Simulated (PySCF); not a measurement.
Isomers of C5H12Si. Computed with PySCF, PBE0-D3(BJ)/def2-SVP geometry optimisation, gas phase. One conformer each; no zero-point energy, no entropy. No frequencies were run at this level. Point groups hold within 0.08 Å.

Task: Rank from lowest to highest electronic energy at this level (kcal/mol).
A. `[CH3:1][SiH:2]1[CH2:3][CH2:4][CH2:5][CH2:6]1` with C1–Si2–C3–C4 107°, Si2–C3–C4–C5 35°, C3–C4–C5–C6 -50°, C4–C5–C6–Si2 38°
B. `[CH2:1]=[C:2]([CH3:3])[CH2:4][CH2:5][SiH3:6]` with C1–C2–C4–C5 -116°, C2–C4–C5–Si6 56°
C. `[CH3:1][CH2:2][C@@H:3]1[CH2:4][CH2:5][SiH2:6]1` with C1–C2–C3–C4 -63°, C2–C3–C4–C5 -150°, C3–C4–C5–Si6 24°, C4–C5–Si6–C3 -19°, C2–C3–Si6–C5 140°
D. `C=C[Si](C)(C)C`
E. `[CH2:1]=[CH:2][SiH2:3][CH2:4][CH2:5][CH3:6]` with C1–C2–Si3–C4 123°, C2–Si3–C4–C5 179°, Si3–C4–C5–C6 180°
F. `[SiH3:1][CH2:2][CH:3]1[CH2:4][CH2:5][CH2:6]1` with Si1–C2–C3–C4 -173°, C2–C3–C4–C5 143°, C3–C4–C5–C6 -19°, C4–C5–C6–C3 19°, C2–C3–C6–C5 -143°
G. `[CH3:1]/[CH:2]=[C:3](\[CH3:4])[CH2:5][SiH3:6]` with C2–C3–C5–Si6 -100°
H. `[CH3:1][C:2]([CH3:3])=[CH:4][CH2:5][SiH3:6]` with C2–C4–C5–Si6 -95°
I. `[CH2:1]=[CH:2][CH2:3][CH2:4][CH2:5][SiH3:6]` with C1–C2–C3–C4 121°, C2–C3–C4–C5 179°, C3–C4–C5–Si6 178°
J. `[CH3:1][C@H:2]1[CH2:3][CH2:4][SiH2:5][CH2:6]1` with C1–C2–C3–C4 176°, C2–C3–C4–Si5 -37°, C3–C4–Si5–C6 13°, C4–Si5–C6–C2 14°
K. `[CH2:1]1[CH2:2][CH2:3][SiH2:4][CH2:5][CH2:6]1` with C6–C1–C2–C3 -64°, C1–C2–C3–Si4 55°, C2–C3–Si4–C5 -45°, C3–Si4–C5–C6 45°

Result: A (0.0), K (4.2), J (7.2), D (10.6), C (26.4), H (29.8), E (31.0), G (31.3), B (32.4), F (33.2), I (36.3).

As drawn, the highest has a C=C bond outside aromatic rings, which the lowest lacks. Neighbours under 2.5 kcal/mol apart (CC(C)=CC[SiH3] and C=C[SiH2]CCC; C=C[SiH2]CCC and C/C=C(\C)C[SiH3]; C/C=C(\C)C[SiH3] and C=C(C)CC[SiH3]; C=C(C)CC[SiH3] and [SiH3]CC1CCC1) can change places with a better method, another conformer or zero-point energy.

| SMILES | E (Eh) | E rel (kcal/mol) | dipole (D) | point group | A, B, C (MHz) |
| --- | --- | --- | --- | --- | --- |
| C[SiH]1CCCC1 | -486.68782 | 0.0 | 0.54 | C1 | 4576, 2206, 1793 |
| C1CC[SiH2]CC1 | -486.68118 | 4.2 | 0.82 | Cs | 3620, 2929, 1816 |
| C[C@H]1CC[SiH2]C1 | -486.67641 | 7.2 | 0.73 | C1 | 4967, 2157, 1640 |
| C=C[Si](C)(C)C | -486.67093 | 10.6 | 0.18 | Cs | 3087, 1948, 1923 |
| CC[C@@H]1CC[SiH2]1 | -486.64578 | 26.4 | 0.47 | C1 | 5548, 1760, 1445 |
| CC(C)=CC[SiH3] | -486.64027 | 29.8 | 0.84 | C1 | 5297, 1346, 1257 |
| C=C[SiH2]CCC | -486.63844 | 31.0 | 0.74 | C1 | 9525, 992.1, 953.5 |
| C/C=C(\C)C[SiH3] | -486.63795 | 31.3 | 0.79 | C1 | 5139, 1405, 1278 |
| C=C(C)CC[SiH3] | -486.63616 | 32.4 | 1.08 | C1 | 4036, 1672, 1576 |
| [SiH3]CC1CCC1 | -486.63494 | 33.2 | 0.83 | C1 | 7232, 1411, 1266 |
| C=CCCC[SiH3] | -486.62991 | 36.3 | 0.65 | C1 | 11271, 856.8, 840.4 |

Task: How do the relative energies change in single points at PBE0/pcSseg-1 (no added dispersion term) on the same geometries?

Result: 
```tsv
SMILES	PBE0-D3(BJ)/def2-SVP (kcal/mol)	PBE0/pcSseg-1 (kcal/mol)	shift
C[SiH]1CCCC1	0.0	0.0	0.0
C1CC[SiH2]CC1	4.2	5.4	+1.2
C[C@H]1CC[SiH2]C1	7.2	7.6	+0.4
C=C[Si](C)(C)C	10.6	7.4	-3.2
CC[C@@H]1CC[SiH2]1	26.4	26.3	-0.1
CC(C)=CC[SiH3]	29.8	28.9	-0.9
C=C[SiH2]CCC	31.0	28.4	-2.6
C/C=C(\C)C[SiH3]	31.3	30.3	-1.0
C=C(C)CC[SiH3]	32.4	31.7	-0.7
[SiH3]CC1CCC1	33.2	33.7	+0.5
C=CCCC[SiH3]	36.3	34.4	-1.9
```

Each column counts from its own lowest isomer. The lowest isomer stays, but the order above it changes; the largest shift is 3.2 kcal/mol.

Task: As an exercise, what shares would exp(−E/RT) give at 1000 K from these electronic energies alone (no entropy, no degeneracies)?

Result: RT = 1.987 kcal/mol: C[SiH]1CCCC1 86.6 %, C1CC[SiH2]CC1 10.6 %, C[C@H]1CC[SiH2]C1 2.4 %, C=C[Si](C)(C)C 0.4 %, CC[C@@H]1CC[SiH2]1 under 0.1 %, CC(C)=CC[SiH3] under 0.1 %, C=C[SiH2]CCC under 0.1 %, C/C=C(\C)C[SiH3] under 0.1 %, C=C(C)CC[SiH3] under 0.1 %, [SiH3]CC1CCC1 under 0.1 %, C=CCCC[SiH3] under 0.1 %.

Wall-clock times with 18 atoms in the input: PBE0/pcSseg-1 NMR shielding (11 runs), 15 to 61 s each; PBE0-D3(BJ)/def2-SVP geometry optimisation (11 runs), 24 s to 2.5 min each. They ran on one thread of various Arm Neoverse and Intel Xeon processors (where recorded). This isn't a like-for-like benchmark. Some hosts were shared with other jobs.
